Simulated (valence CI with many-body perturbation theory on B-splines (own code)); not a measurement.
Bk⁴⁸⁺: key properties

Computed by relativistic CI+MBPT: three valence electrons over a frozen Dirac-Fock core [Kr] 4d10, radial functions for each j: 7 s, 7 p, 7 d, 7 f, 4 g, 2 h, with the one-electron correlation potential Σ1, the two-electron term Σ2, the three-electron term Σ3, Breit, model QED; selected CI, second order for the rest, scaled by the run's own slope (own B-spline code, finite nucleus).

The last digits are not significant, and no measured levels were compared; by estimate large intervals hold to a few tenths of a per cent, small ones and those within an open d or f shell to about a per cent. The list stops below the first excitations out of the core.

Levels are named by their leading jj configuration (3d3/2^4 stands for four electrons in 3d with j = 3/2), which in mixed levels can hold well under half, so a name can repeat and another be missing.

Rates and lifetimes use the calculated energies. Strong lines usually hold to 10 to 20 %, long lifetimes can be off by a factor of two.

**Question.** What is the ground level?

**Answer.** (4f5/2^3) J=9/2, composition 60 % 4f3 4I° + 32 % 4f3 2H° + 6 % 4f3 2G°, g = 0.808.

**Question.** What is the ionisation energy?

**Answer.** 2525 eV; NIST lists 2490 ± 120 eV (theoretical).

**Question.** How well does LS coupling describe the low levels?

**Answer.** Among the lowest 20 levels the leading LS term, summed over configurations, holds 50 % on average. For single configurations the figures are 50 % in LS and 95 % in jj coupling. Terms mix most in the J = 9/2 level at 178230 cm⁻¹, where the leading one holds 35 %.

Run time: the run behind this took 53 s on one thread of Intel Xeon at 2.3 GHz. The host was shared, so the time is rough.
